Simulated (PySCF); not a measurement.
## Electron correlation in Ra (radium, neutral)

[Rn] 6d2, high-spin 3F determinant (an excited configuration). Computed with PySCF 2.14 in aug-cc-pVTZ-X2C (10s9p7d4f, 100 functions), with scalar relativity by spin-free X2C-1e. Frozen: [Rn]; 2 electrons correlated.

With two correlated electrons CCSD is exact within the correlated space (frozen core and kept virtual orbitals).

| level | correlation energy (mhartree) |
| --- | --- |
| CCSD | -6.84 |

Diagnostics: T1 = 0.0077, D1 = 0.0109, largest double amplitude 0.057.

Spin-orbit coupling, absent here, splits the open shell strongly.

Cost of the coupled-cluster step: roughly 3 core-seconds, for 2 correlated electrons.
